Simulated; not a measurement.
# Energy profile

The step: CH₃AlF₂O ([CH3][O][Al]([F])[F]) → AlHF₂ ([F][AlH][F]) + CH₂O ([CH2][O]) (still joined by a long Al–O bond); bonds formed: Al1–H4; bonds broken: C3–H4; bonds weakened to dative contacts: Al1–O2 (atoms numbered as in the saddle structure below).

Al1  (-0.892, 0.324, 0.605)
O2  (1.033, 0.217, 0.536)
C3  (1.082, -0.318, -0.581)
H4  (-0.990, -0.751, -0.620)
F5  (-1.305, 1.857, 0.163)
F6  (-1.285, -0.245, 2.097)
H7  (0.821, 0.227, -1.497)
H8  (1.537, -1.311, -0.702)
(Å)

Electronic energies by CCSD(T) at an estimated basis limit (MP2 extrapolated from triple and quadruple zeta, plus CCSD(T) − MP2 in triple zeta), on PBE0-D4/def2-TZVP structures; CH3AlF2O, closed shell; no counterpoise correction. Computed with an electronic-structure code (basis: def2-TZVPP and def2-QZVPP); correlated methods freeze the cores. Extrapolation: Hartree–Fock as exp(−7.88 √X), correlation as X^−2.97.

Question: Give the profile in kJ/mol, counted from the start structure. (To be estimated.)

Answer: The calculation gives:
```csv
point,kJ/mol
start structure,0.0
saddle,199.2
end structure,128.9
"separated: AlHF2 (linked as [F][AlH][F]; Al1, H4, F5, F6; singlet) + CH2O (linked as [CH2][O]; O2, C3, H7, H8; singlet)",229.0
```

No T1 diagnostic of these runs exceeds 0.017. The start structure is not quite a true minimum (one mode of 71i cm⁻¹).

Such eliminations are a main way in which metal alkyl precursors decompose in metal-organic vapour deposition.

For scale, one of the runs: CCSD(T)/def2-TZVPP, 208 basis functions, launched by `dft run in.yaml --threads 4 --pin off --events-out ev --progress --plain --max-ram 9574MiB`. Time: 55 s of wall clock on 4 CPU threads of an Arm Neoverse V2; the host was shared. Peak host memory: 3 GiB.
